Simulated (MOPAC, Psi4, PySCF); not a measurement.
Torsional profile of SMILES COc1ccc(B(O)O)s1. Scanned: dihedral C1–O2–C3–S10; all other coordinates were relaxed at GFN2-xTB. Points at φ and −φ are mirror images. Heavy atoms are numbered in the order of the SMILES COc1ccc(B(O)O)s1, hydrogens after them in the order of the atoms that carry them; the mirror image has the same energies with the sign of each dihedral reversed.

Computed with: RKS-M06-2X/6-31G* = restricted M06-2X/6-31G*, spherical d, density fitting // GFN2-xTB run with PySCF; PM3, restricted, heats of formation // GFN2-xTB (MOPAC); PBE-D3(BJ)/def2-SVP // GFN2-xTB (Psi4).

Energies relative to the lowest point of each profile, in kcal/mol:

```csv
φ / °,RKS-M06-2X/6-31G*,PM3
-150,1.1,0.6
-120,2.5,1.3
-90,2.5,2.0
-60,2.2,2.4
-30,1.3,2.8
0,0.9,2.9
30,1.3,2.8
60,2.2,2.4
90,2.5,2.0
120,2.5,1.3
150,1.1,0.6
180,0.0,0.0
```

Q: Estimate the PBE-D3(BJ)/def2-SVP values at these points.

A: -150: 1.2; -120: 2.8; -90: 2.8; -60: 2.0; -30: 0.7; 0: 0.0; 30: 0.7; 60: 2.0; 90: 2.8; 120: 2.8; 150: 1.2; 180: 0.1 (kcal/mol).
